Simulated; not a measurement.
Species: sum formula LiO4H8 (charge +1, singlet). It need not be the lowest isomer of its formula. 
Coordinates optimised at B3LYP-D3(BJ)/def2-TZVP:
```
Li
O 1 1.9409
H 2 0.9637 1 128.29
H 2 0.9639 3 106.43 1 174.97
O 1 1.9409 2 110.27 3 -79.26
H 5 0.9637 1 128.29 2 -161.71
H 5 0.9639 6 106.43 1 -174.97
O 1 1.9409 2 107.88 3 41.23
H 8 0.9637 1 128.29 2 41.23
H 8 0.9639 9 106.43 1 174.97
O 1 1.9409 2 110.27 3 161.71
H 11 0.9637 1 128.29 2 79.26
H 11 0.9639 12 106.43 1 -174.97
```
Charge +1, spin multiplicity 1.

Wanted: vertical electron affinity (to the doublet state of charge +0; a negative value means that the extra electron is unbound and the number depends on the basis; each state is the SCF solution reached for its spin; the molecule has degenerate orbitals, so one determinant may break the symmetry), in eV. Cores are frozen in the correlated levels unless marked. Open shells are spin-unrestricted. Spin-orbit coupling is left out. Non-relativistic. Basis-set limits of correlation are two-point, X^-3; Hartree-Fock from the larger set.

```json
[
 {"level": "HF/def2-SVPD", "program": "unnamed code", "vertical electron affinity (eV)": "2.43"},
 {"level": "HF/def2-TZVPPD", "program": "unnamed code", "vertical electron affinity (eV)": "2.42"},
 {"level": "HF/def2-QZVPPD", "program": "unnamed code", "vertical electron affinity (eV)": "2.49"},
 {"level": "SVWN5/def2-TZVPD", "program": "unnamed code", "vertical electron affinity (eV)": "3.59"},
 {"level": "r2SCAN/def2-TZVPD", "program": "unnamed code", "vertical electron affinity (eV)": "3.16"},
 {"level": "B3LYP/def2-TZVPD", "program": "unnamed code", "vertical electron affinity (eV)": "3.37"},
 {"level": "PBE0/def2-TZVPD", "program": "unnamed code", "vertical electron affinity (eV)": "3.20"},
 {"level": "BHLYP/def2-TZVPD", "program": "unnamed code", "vertical electron affinity (eV)": "3.03"},
 {"level": "CAM-B3LYP/def2-TZVPD", "program": "unnamed code", "vertical electron affinity (eV)": "3.14"},
 {"level": "wB97M-V/def2-TZVPD", "program": "unnamed code", "vertical electron affinity (eV)": "2.87"},
 {"level": "wB97X-V/def2-TZVPD", "program": "unnamed code", "vertical electron affinity (eV)": "2.79"},
 {"level": "wB97X/def2-TZVPD", "program": "unnamed code", "vertical electron affinity (eV)": "2.64"},
 {"level": "B2PLYP/def2-TZVPD", "program": "unnamed code", "vertical electron affinity (eV)": "3.11"},
 {"level": "MP2/def2-SVPD", "program": "unnamed code", "vertical electron affinity (eV)": "2.82"},
 {"level": "RI-MP2/def2-TZVPPD", "program": "unnamed code", "vertical electron affinity (eV)": "2.86"},
 {"level": "RI-MP2/def2-QZVPPD", "program": "unnamed code", "vertical electron affinity (eV)": "2.91"},
 {"level": "RI-MP2/CBS(def2-TZVPPD,def2-QZVPPD)", "program": "unnamed code", "vertical electron affinity (eV)": "2.89"},
 {"level": "SCS-MP2/def2-SVPD", "program": "unnamed code", "vertical electron affinity (eV)": "2.74"},
 {"level": "CCSD/def2-SVPD", "program": "unnamed code", "vertical electron affinity (eV)": "2.84"},
 {"level": "CCSD(T)/def2-SVPD", "program": "unnamed code", "vertical electron affinity (eV)": "2.90"}
]
```
